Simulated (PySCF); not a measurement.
Identify the compound

Molecular formula: C6H5FO. Simulated spectra:

1H NMR (400 MHz, computed): δ 7.39 (m, 1H), 7.36 (m, 1H), 7.33 (m, 1H), 7.06 (m, 1H), 5.11 (br s, 1H).

13C{1H} NMR (computed): δ 160.0, 152.1, 130.5, 124.5, 122.3, 121.3.

[PySCF 2.14.0 with density-fitted response routines: geometry from GFN2-xTB; shielding tensors at PBE0/pcSseg-1 (GIAO); non-relativistic; a single conformation; isolated molecule]

Chemical shifts δ = σref − σ; 1H and 13C vs TMS, all at this level.

Question: Which candidate is it?
A. Oc1cccc(F)c1
B. Oc1ccccc1F
C. C#C/C=C(/F)OC=C

Answer: B. 

The formula gives 4 degrees of unsaturation (1 ring in the answer). 6 carbon signals for 6 carbons: no two carbons are equivalent. Carbon types of the structure: 2 × C, 4 × CH, leaving 1 H on heteroatoms. δC 160.0: aromatic carbon bearing fluorine; an ipso carbon deshielded by its heteroatom. δC 152.1: aromatic carbon bearing oxygen; an ipso carbon deshielded by its heteroatom. δC 130.5, 124.5, 122.3, 121.3: aromatic CH. δH 7.39, 7.36, 7.33, 7.06: hydrogen on an aromatic CH; ring-current deshielding. δH 5.11: hydrogen on a phenol-type oxygen; exchangeable, gas-phase position.

The others: C#C/C=C(/F)OC=C would give 5 signals for carbon-bound and other non-exchanging H, not 4; Oc1cccc(F)c1 has carbons computed at 173.6, 164.9, 136.7, 115.3, 112.1, 105.8.

Exchangeable OH/NH protons stand at their gas-phase positions; hydrogen bonding in a real sample shifts them, mostly to higher δ. Splittings by 19F in the carbon and heteronuclear signals aren't shown, as no couplings were computed. Shifts are as computed. Against solution values, carbons near 30 ppm lie about +3 ppm off and those near 130 ppm about +5 ppm. Of 1211 compounds with measured shifts, 218 miss one by over three times the rms of a fit or turn the order of signals round; such compounds aren't used in these exercises. Multiplicities follow the n + 1 count of equivalent neighbours, as no J values were calculated; m marks all less simple cases, F and P coupling included.

Timing: 3 timed runs behind this (PBE0/pcSseg-1 NMR shielding; inputs of 13 atoms) took 17 to 23 s of wall time each, on one thread of Arm Neoverse V1 (where recorded). Some hosts were shared with other jobs, which can slow a run.
